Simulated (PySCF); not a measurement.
Mapped SMILES: `[CH3:1][C:2]([F:3])([F:4])[C:5]1=[CH:6][CH2:7]1`. Hydrogens are named by the atom that carries them.

Geometry: PBE0-D3(BJ)/def2-SVP; GIAO shifts from PySCF 2.14, gas phase, non-relativistic, averaged over equivalent atoms.

At PBE0/cc-pVTZ (294 basis functions, 75 s wall time on 1 thread of an Arm Neoverse N1, shared host):
| atoms | δ (ppm) |
| --- | --- |
| C5 | 124.5 |
| C2 | 122.3 |
| C6 | 112.1 |
| C1 | 23.6 |
| C7 | 11.3 |
| F3/F4 | -108.3 |
| H(C6) | 7.17 |
| H(C1) | 1.62 |
| H(C7) | 1.45 |

Scale: 13C (σ = 187.29 ppm) and 1H (σ = 31.29 ppm) vs TMS; 19F (σ = 182.60 ppm) against CFCl3 (reference shieldings calculated alike).

**Question.** Predict the values at PBE0/IGLO-III on the same geometry.

**Answer.** 
```tsv
atoms	δ at PBE0/IGLO-III	change
C5	129.0	+4.5
C2	125.1	+2.8
C6	115.3	+3.2
C1	24.2	+0.6
C7	11.3	+0.0
F3/F4	-109.8	-1.5
H(C6)	7.16	-0.01
H(C1)	1.66	+0.04
H(C7)	1.52	+0.07
```

δ = σ(ref) − σ, references computed at the same level: 13C (σ = 183.78 ppm), 1H (σ = 31.37 ppm) vs TMS; 19F (σ = 174.63 ppm) against CFCl3.

The largest change is at C5 (fully substituted alkene carbon). Cost: 305 basis functions, 80 s wall time on 1 thread of an Arm Neoverse N1, shared host. The order of the carbon signals is the same at both levels.

Unscaled 19F shifts against computed CFCl3 carry errors that often reach 10 to 50 ppm.
